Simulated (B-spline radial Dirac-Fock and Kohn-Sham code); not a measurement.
# How the binding energies of Bk⁴⁺ add up

System: berkelium as Bk⁴⁺ in the configuration 1s2 2s2 2p6 3s2 3p6 3d10 4s2 4p6 4d10 4f14 5s2 5p6 5d10 5f7 6s2 6p6; nuclear rms radius 5.8153 fm (A = 247).

The run's input, task.json:

```json
{"items": [{
  "Z": 97,
  "q": 4,
  "cfg": [[1, 0, 2], [2, 0, 2], [2, 1, 6], [3, 0, 2], [3, 1, 6], [3, 2, 10], [4, 0, 2], [4, 1, 6], [4, 2, 10], [4, 3, 14], [5, 0, 2], [5, 1, 6], [5, 2, 10], [5, 3, 7], [6, 0, 2], [6, 1, 6]],
  "A": 247,
  "rrms": 5.8153,
  "do": ["binding"]
}]}
```

Run with: `python xray_run.py task.json out`

Level of theory: Dirac-Fock (average of configuration) total-energy differences with a finite nucleus, the Breit interaction including its frequency dependence, and self-energy and vacuum-polarisation corrections; an atomic code on a B-spline grid. Correlation and solid-state effects are left out. Energies are counted from the vacuum level.

All terms are in eV, carry their sign (relaxation lowers the binding energy) and add up to the binding energy; ⟨r⟩ is the mean radius of the orbital in the initial state.

```csv
subshell,−ε (Koopmans),relaxation,Gaunt,retardation,self-energy,vacuum polarisation,binding energy,⟨r⟩ (bohr)
K (1s),132601.0,-109.39,-640.76,62.36,-424.88,115.01,131603.4,0.013
L1 (2s),25513.3,-65.33,-80.19,6.37,-72.11,19.00,25321.0,0.052
L2 (2p1/2),24624.5,-71.58,-134.55,12.23,-8.30,2.71,24425.0,0.042
L3 (2p3/2),19623.1,-64.36,-82.71,20.32,-6.71,-0.54,19489.1,0.053
M1 (3s),6673.8,-37.20,-16.25,1.32,-16.96,4.49,6609.2,0.136
M2 (3p1/2),6268.5,-38.96,-27.09,1.97,-2.41,0.71,6202.7,0.127
M3 (3p3/2),5089.2,-34.97,-16.12,4.18,-1.82,-0.17,5040.3,0.147
M4 (3d3/2),4459.2,-38.91,-12.05,1.20,1.02,-0.19,4410.3,0.126
M5 (3d5/2),4229.2,-37.63,-8.49,1.31,0.45,-0.18,4184.6,0.132
N1 (4s),1834.6,-17.58,-3.84,0.31,-4.60,1.23,1810.1,0.293
N2 (4p1/2),1647.6,-17.81,-6.50,0.44,-0.56,0.19,1623.3,0.291
N3 (4p3/2),1328.1,-15.72,-3.47,1.02,-0.42,-0.06,1309.5,0.327
N4 (4d3/2),1032.2,-16.13,-2.05,0.17,0.31,-0.06,1014.5,0.322
N5 (4d5/2),974.3,-15.53,-1.18,0.20,0.17,-0.06,957.9,0.333
N6 (4f5/2),584.1,-16.62,0.01,-0.11,0.29,-0.05,567.6,0.318
N7 (4f7/2),568.5,-16.29,0.40,-0.10,0.23,-0.05,552.7,0.324
O1 (5s),468.3,-7.05,-0.87,0.06,-1.18,0.32,459.5,0.605
O2 (5p1/2),390.3,-6.75,-1.45,0.08,-0.11,0.04,382.2,0.626
O3 (5p3/2),310.4,-5.63,-0.68,0.23,-0.07,-0.02,304.3,0.702
O4 (5d3/2),193.0,-4.86,-0.25,0.01,0.09,-0.02,188.0,0.774
O5 (5d5/2),180.8,-4.54,-0.08,0.02,0.06,-0.02,176.2,0.800
"O6,7 (5f)",55.18,-2.47,0.15,-0.03,0.05,-0.01,52.86,1.113
P1 (6s),108.7,-1.24,-0.17,0.01,-0.25,0.07,107.1,1.317
P2 (6p1/2),82.26,-1.07,-0.25,0.01,-0.02,0.01,80.93,1.433
P3 (6p3/2),67.08,-0.70,-0.10,0.04,0.00,-0.01,66.31,1.638
```

For the deepest level, K (1s), the Breit terms make up -0.440 % of the binding energy, QED -0.235 % and orbital relaxation -0.083 %.

Spin-orbit splittings: 2p 4935.9 eV, 3p 1162.5 eV, 3d 225.7 eV, 4p 313.8 eV, 4d 56.60 eV, 4f 14.89 eV, 5p 77.90 eV, 5d 11.81 eV.

Going to the tabulated ground configuration of the next ion removes an electron from O6,7 (5f), computed at 52.86 eV. NIST lists 56 ± 1.9 eV as the ionisation energy of this species (theoretical), +3.14 eV from the computed value. Where a p, d or f shell is open in either ion the computed value averages over both j values and all terms, while the table refers to the lowest levels; that difference holds spin-orbit splitting (largest in heavy or highly charged ions), term energies where several electrons share open shells, and correlation, and it can reach 10 % or more.
